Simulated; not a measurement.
A set of 12 reactions (substitution), with CCSD(T)/CBS values in kJ/mol:

```csv
reaction,ΔE
`C[SiH2]C(O)(F)F` + H–F → `OC(F)(F)F` + `C[SiH3]`,13.6
`C[CH](Cl)[SnH3]` + `C[O][GeH]([OH])[F]` → `C[O][GeH]([F])[O]C` + `Cl[CH2][SnH3]`,65.8
`C#COC=N` + `CNC=O` → `CN(C=N)C=O` + `C#CO`,-19.4
`CS[SiH](F)[SiH3]` + `ClB[SeH]` → `C[Se]BCl` + `F[SiH]([SiH3])S`,-12.6
`COB(F)OC` + `BNC=C` → `BN(C)C=C` + `COB(O)F`,-34.8
`C=C(CC)C(=O)O` + HCl → `C=C(Cl)CC` + `O=CO`,48.3
`O=CCCl` + `BS` → `BSC=O` + `CCl`,-12.1
`[CH3][Al]([NH2])[OH]` + `[AlH2][NH][AlH2]` → `C[N]([AlH2])[AlH2]` + `[NH2][AlH][OH]`,101.7
`[CH3][Al]([NH2])[OH]` + `[OH][Al]([F])[Cl]` → `C[O][Al]([F])[Cl]` + `[NH2][AlH][OH]`,105.3
`[SiH3]C#C[O][GeH3]` + H–F → `FC#C[SiH3]` + `[OH][GeH3]`,70.7
`CC(F)(F)C=O` + `O[SiH2]F` → `O=CO[SiH2]F` + `CC(F)F`,-31.8
`C[SiH2]C(F)BF` + HCl → `C[SiH2]C(F)Cl` + `BF`,64.2
```

Calculated with an electronic-structure code (gas phase, PBE0-D4/def2-TZVP geometries, no zero-point term in ΔE). CCSD(T)/CBS adds triple-zeta CCSD(T) − MP2 to the extrapolated MP2 energy (def2 sets, frozen cores). This one scheme is used for every species. Functionals use def2-TZVPP. B3LYP here is the variant with VWN-RPA as its local correlation; programs differ in this. def2 core potentials past Kr. For Ge, Se, Sn outer-core shells are correlated without core-valence functions, which leaves a few kJ/mol of doubt a bond. Scalar relativity is left out up to krypton. Each species was taken in one conformer, which may not be the lowest.

Task: Give the mean, mean absolute and largest difference (level minus CCSD(T)/CBS, kJ/mol) for: r2SCAN-D4, PBE0-D4, B3LYP-D4, ωB97X-V, ωB97M-V, B2PLYP, r2SCAN, PBE0, SCS-MP2/def2-TZVPP, CCSD/def2-TZVPP, CCSD(T)/def2-TZVPP, HF/def2-QZVPP, SCS-MP2/def2-QZVPP, CCSD/CBS(def2). (Best estimate.)

Result: The calculation gave: 
```
             level  mean  mean absolute  largest
         r2SCAN-D4  -3.0            5.1    -17.9
           PBE0-D4  -2.8            4.1    -13.1
          B3LYP-D4  -3.2            5.5     -9.6
           ωB97X-V  -3.6            5.8    -15.5
           ωB97M-V  -1.9            3.7    -12.4
            B2PLYP  -3.3            5.2    -12.7
            r2SCAN  -3.3            5.6    -19.6
              PBE0  -3.6            5.3    -18.4
SCS-MP2/def2-TZVPP  -3.1            3.5    -10.8
   CCSD/def2-TZVPP  -1.8            4.3    -15.2
CCSD(T)/def2-TZVPP  -1.9            3.0    -11.7
     HF/def2-QZVPP  -6.3           12.8    -44.1
SCS-MP2/def2-QZVPP  -2.0            2.1     -4.9
    CCSD/CBS(def2)   0.1            1.7      4.2
```

The largest T1 diagnostic in the set is 0.018, for `BSC=O` (customary mark 0.02).

CCSD(T)/CBS is a level of theory with its own doubt, and the functionals carry their triple-zeta basis error, so these figures describe this set and don't rank the functionals.

Wall-clock times of runs on species here (2 to 15 atoms): PBE0-D4/def2-TZVPP single point (44 runs), 0.15 to 8 s each on 2 to 4 threads, plus one NVIDIA H100 GPU for 3 of the runs; wB97X-V/def2-TZVPP single point (44 runs), 0.4 to 13 s each on 2 to 4 threads, plus one NVIDIA H100 GPU for 3 of the runs; MP2/def2-QZVPP single point (33 runs), 4.7 to 42 s each on 2 to 4 threads, plus one NVIDIA H100 GPU for 4 of the runs; PBE0-D4/def2-TZVP vibrational analysis (34 runs), 1.2 s to 3.6 min each on 2 to 4 threads, plus one NVIDIA H100 GPU for one of the runs. They ran on various AMD EPYC, Arm Neoverse and Intel Xeon processors (where recorded). Some hosts and some GPUs were shared, and the program was a development build.
